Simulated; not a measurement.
C₂H₇ClSn (`[CH3][SnH]([CH3])[Cl]`). Charge 0, multiplicity 1. Sn takes the def2 core potential.

Z-matrix (Å, degrees):
```
C
Sn 1 2.130
H 1 1.090 2 109.3
H 1 1.091 2 110.2 3 -120.2
H 1 1.090 2 109.5 3 119.6
C 2 2.130 1 114.2 3 54.5
Cl 2 2.351 1 105.2 3 -60.4
H 2 1.710 1 113.0 3 -174.6
H 6 1.091 2 110.2 1 66.1
H 6 1.090 2 109.3 1 -54.1
H 6 1.090 2 109.5 1 -173.7
```

**Question.** What are the harmonic wavenumbers in cm⁻¹ at PBE0-D4/def2-TZVP (finite differences of forces, unscaled)? (An estimate is asked.)

**Answer.** The calculation gave: 77, 80, 124, 128, 139, 357, 519, 532, 555, 558, 729, 778, 787, 802, 1225, 1230, 1445, 1449, 1450, 1456, 1934, 3068, 3068, 3163, 3163, 3173, 3173.

**Question.** Is this a minimum?

**Answer.** Yes, all 27 modes are real.

**Question.** Give the ideal-gas thermochemistry at 298.15 K and 1 bar (rigid rotor, harmonic oscillator; point group Cs, symmetry number 1).

**Answer.** Zero-point energy 210.3 kJ/mol; H(298) − E = 233.7 kJ/mol; entropy 377.3 J/(mol·K), of which translation 174.0, rotation 114.9, vibration 88.4; G(298) − E = 121.2 kJ/mol. Modes under 100 cm⁻¹ are hindered rotations or soft bends, so the harmonic entropy is rough.

Wall-clock times of runs on this molecule (11 atoms): PBE0-D4/def2-TZVP relaxation, 17 s; PBE0-D4/def2-TZVP vibrational analysis, 2.3 min. They ran on 4 threads of AMD EPYC 7B13. The hosts were shared, and the program was a development build.
